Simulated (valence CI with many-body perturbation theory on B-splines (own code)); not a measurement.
**Bh XCIV: calculated level list**

Level of theory: relativistic CI+MBPT: four valence electrons over a frozen Dirac-Fock core [Ne], radial functions for each j: 11 s, 11 p, 10 d, 8 f, 5 g, 2 h, with the one-electron correlation potential Σ1, the two-electron term Σ2, the three-electron term Σ3, Breit, model QED; selected CI, second order for the rest, scaled by the run's own slope (own B-spline code, finite nucleus).

The last digits are not significant, and no measured levels were compared; by estimate large intervals hold to a few tenths of a per cent, small ones and those within an open d or f shell to about a per cent. Among the levels kept, up to 690 cm⁻¹ of a level comes from second order outside the variational space, and about a tenth of that is noise between levels of different J, which matters for small intervals.

Levels 91 to 135 of 177, with energies above the lowest level, (3s^2 3p1/2^2) J=0. "Leading %" is the weight of the configuration and term that name the level; weights of strongly mixed levels are sums over their largest components and can fall short. In the jj column 3d3/2^4 stands for four electrons in 3d with j = 3/2.

```csv
No.,Configuration,Term,J,E (× 10³ cm⁻¹),Leading %,g,Leading jj
91,3s3p3d²,³D°,1,49463,48,0.989,3s 3p1/2 3d3/2 3d5/2 (97 %)
92,3p³3d,¹P°,1,49499,19,1.127,3p1/2^2 3p3/2 3d5/2 (66 %)
93,3s3p3d²,³P°,0,49507,49,,3s 3p1/2 3d3/2 3d5/2 (99 %)
94,3s3p3d²,³P°,2,49668,23,1.302,3s 3p1/2 3d3/2 3d5/2 (100 %)
95,3s3p3d²,⁵D°,3,49672,12,1.170,3s 3p1/2 3d3/2 3d5/2 (81 %)
96,3s3p3d²,³F°,4,49760,31,1.197,3s 3p1/2 3d3/2 3d5/2 (82 %)
97,3s3p3d²,³F°,2,49909,12,1.160,3s 3p1/2 3d3/2 3d5/2 (83 %)
98,3s3p3d²,³G°,3,49915,21,1.040,3s 3p1/2 3d3/2 3d5/2 (81 %)
99,3s3p3d²,¹P°,1,50075,13,1.097,3s 3p1/2 3d3/2 3d5/2 (70 %)
100,3s²3d²,³F,4,50553,76,1.166,3s^2 3d5/2^2 (98 %)
101,3s²3d²,¹D,2,50690,47,1.177,3s^2 3d5/2^2 (99 %)
102,3s²3d²,¹S,0,51032,62,,3s^2 3d5/2^2 (98 %)
103,3p²3d²,³F,3,52017,34,1.054,3p1/2^2 3d3/2 3d5/2 (99 %)
104,3p²3d²,³P,2,52161,23,1.142,3p1/2^2 3d3/2 3d5/2 (99 %)
105,3p²3d²,¹G,4,52199,27,1.026,3p1/2^2 3d3/2 3d5/2 (99 %)
106,3p²3d²,³P,1,52246,38,1.478,3p1/2^2 3d3/2 3d5/2 (99 %)
107,3s3p3d²,⁵D°,4,52724,36,1.287,3s 3p1/2 3d5/2^2 (100 %)
108,3s3p3d²,³D°,2,52923,25,1.339,3s 3p1/2 3d5/2^2 (100 %)
109,3s3p3d²,³G°,5,52945,41,1.190,3s 3p1/2 3d5/2^2 (100 %)
110,3s3p3d²,³D°,3,53131,31,1.204,3s 3p1/2 3d5/2^2 (100 %)
111,3s3p3d²,³G°,4,53168,29,1.048,3s 3p1/2 3d5/2^2 (99 %)
112,3s3p3d²,³D°,3,53190,37,1.138,3s 3p1/2 3d5/2^2 (98 %)
113,3s3p3d²,³F°,2,53257,27,1.033,3s 3p1/2 3d5/2^2 (99 %)
114,3s3p3d²,³D°,1,53270,30,1.145,3s 3p1/2 3d5/2^2 (99 %)
115,3s3p3d²,³P°,0,53297,75,,3s 3p1/2 3d5/2^2 (100 %)
116,3s3p3d²,³P°,1,53529,47,1.275,3s 3p1/2 3d5/2^2 (99 %)
117,3p²3d²,³F,4,55846,35,1.167,3p1/2^2 3d5/2^2 (99 %)
118,3p²3d²,³P,2,55986,23,1.177,3p1/2^2 3d5/2^2 (99 %)
119,3p²3d²,³P,0,56324,62,,3p1/2^2 3d5/2^2 (99 %)
120,3s3p³,³P°,2,58651,50,1.455,3s 3p3/2^3 (100 %)
121,3s3p³,¹P°,1,59116,34,1.149,3s 3p3/2^3 (99 %)
122,3p⁴,¹D,2,61204,19,1.288,3s 3p3/2^2 3d3/2 (71 %)
123,3s3p²3d,⁵P,1,61316,34,1.791,3s 3p3/2^2 3d3/2 (74 %)
124,3s3p²3d,³F,3,61419,25,1.245,3s 3p3/2^2 3d3/2 (99 %)
125,3p⁴,³P,1,61477,51,1.370,3p1/2 3p3/2^3 (51 %)
126,3s3p²3d,³F,4,61478,43,1.187,3s 3p3/2^2 3d3/2 (100 %)
127,3p⁴,¹D,2,61535,26,1.152,3s 3p3/2^2 3d3/2 (60 %)
128,3s3p²3d,³D,1,61844,61,0.600,3s 3p3/2^2 3d3/2 (95 %)
129,3s3p²3d,³F,3,62006,32,0.981,3s 3p3/2^2 3d3/2 (99 %)
130,3s3p²3d,³D,2,62010,47,1.080,3s 3p3/2^2 3d3/2 (97 %)
131,3s3p²3d,³P,0,62039,79,,3s 3p3/2^2 3d3/2 (99 %)
132,3s3p²3d,³D,1,62176,35,1.059,3s 3p3/2^2 3d3/2 (81 %)
133,3s3p²3d,³F,2,62248,24,1.041,3s 3p3/2^2 3d3/2 (70 %)
134,3s²3p4s,³P°,0,63194,100,,3s^2 3p1/2 4s (100 %)
135,3s²3p4s,³P°,1,63221,67,1.299,3s^2 3p1/2 4s (100 %)
```

Time and hardware: the calculation behind this took 97 s on one thread of Arm Neoverse V2. The host was shared with other jobs, which can slow a run.
